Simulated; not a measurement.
Reactions of `O[SiH]1BO1`.

Calculated with an electronic-structure code (gas phase, PBE0-D4/def2-TZVP geometries, no zero-point term in ΔE). CBS: MP2 limit from def2 TZ/QZ plus the TZ coupled-cluster correction, frozen cores. This one scheme is used for every species, atoms too. Double bonds are as drawn, so ΔE can hold a change between cis and trans. DFT in def2-TZVPP. Open shells (•) are unrestricted, without spin–orbit coupling. Spin–orbit coupling would lower the free atoms: a little for B, O, Si. For Ge, Se outer-core shells are correlated without core-valence functions, so the limit isn't a true one: a few kJ/mol of doubt a bond, and 10 to 20 or more in all where bonds break to atoms. Scalar relativity is left out up to krypton. Each species was taken in one conformer, which may not be the lowest.

| reaction | ωB97M-V (eV) | CCSD/CBS(def2) (eV) | PBE0-D4 (eV) | MP2/CBS(def2) (eV) | CCSD(T)/CBS(def2) (eV) |
| --- | --- | --- | --- | --- | --- |
| `O[SiH]1BO1` + `N/C(F)=C/[SiH3]` → `[SiH3][SiH]1BO1` + `N/C(F)=C\O` | 1.98 | 2.00 | 1.76 | 2.16 | 1.96 |
| `O[SiH]1BO1` + H₂ → `B1O[SiH2]1` + H₂O | 0.85 | 0.80 | 0.77 | 0.89 | 0.82 |
| `O[SiH]1BO1` + H₂Se → `[SeH][SiH]1BO1` + H₂O | 0.34 | 0.30 | 0.21 | 0.22 | 0.27 |
| `O[SiH]1BO1` + `NB(N)CO` → `OC[SiH]1BO1` + `NB(N)O` | 0.13 | 0.14 | 0.08 | 0.16 | 0.14 |
| `O[SiH]1BO1` + `BC[SiH2]S` → `S[SiH]1BO1` + `BC[SiH2]O` | 0.03 | 0.03 | 0.02 | 0.03 | 0.02 |
| `O[SiH]1BO1` + NH₃ → `N[SiH]1BO1` + H₂O | 0.33 | 0.32 | 0.30 | 0.30 | 0.31 |
| `O[SiH]1BO1` + `BCB(B)F` → `B[SiH]1BO1` + `BCB(O)F` | -0.65 | -0.60 | -0.76 | -0.58 | -0.65 |
| `O[SiH]1BO1` + H–F → `F[SiH]1BO1` + H₂O | -0.39 | -0.40 | -0.36 | -0.36 | -0.38 |
| `O[SiH]1BO1` → B• + 3 H• + 2 O• + Si• | 28.11 | 27.47 | 27.75 | 28.91 | 27.98 |
| `O[SiH]1BO1` + `O=[CH][GeH3]` → `[GeH3][SiH]1BO1` + `O=CO` | 0.16 | 0.25 | -0.04 | 0.24 | 0.21 |

Largest T1 diagnostic: 0.021, for `B[SiH]1BO1`.

Wall times of runs on species here (2 to 12 atoms): PBE0-D4/def2-TZVPP single point (25 runs), 0.05 to 4.7 s each; B97M-V/def2-TZVPP single point (23 runs), 0.15 to 16 s each; wB97M-V/def2-TZVPP single point (25 runs), 0.15 to 19 s each; PBE0-D4/def2-TZVP relaxation (25 runs), 0.15 to 91 s each; CCSD(T)/def2-TZVPP single point (25 runs), 0.1 s to 9.5 min each; PBE0-D4/def2-TZVP vibrational analysis (23 runs), 0.15 s to 3.6 min each. They ran on 2 to 4 threads of various AMD EPYC, Arm Neoverse and Intel Xeon processors (where recorded). Some hosts were shared with other jobs. The program was a development build.
